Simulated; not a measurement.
Harmonic frequencies (cm⁻¹) at PBE0-D4/def2-TZVP from the program: 87, 133, 154, 195, 279, 483, 506, 696, 720, 768, 873, 881, 924, 959, 1002, 1135, 1278, 1371, 1445, 1450, 1822, 2175, 2233, 3054, 3092, 3139, 3145.

Each molecule was computed in one conformer, which needn't be the lowest.

**Question.** Which molecule is it?
A. `C[C@@H]1N[Si@@H]1F`
B. `B[SiH](Cl)BN`
C. `CN(C)[Si]F`
D. `C[SiH2]/N=C/F`

**Answer.** D.

Wall times of runs on species here: PBE0-D4/def2-TZVP vibrational analysis (4 runs), 71 s to 5.3 min each. They ran on 4 threads of various AMD EPYC, Arm Neoverse and Intel Xeon processors (where recorded). Some shared hosts; development build.
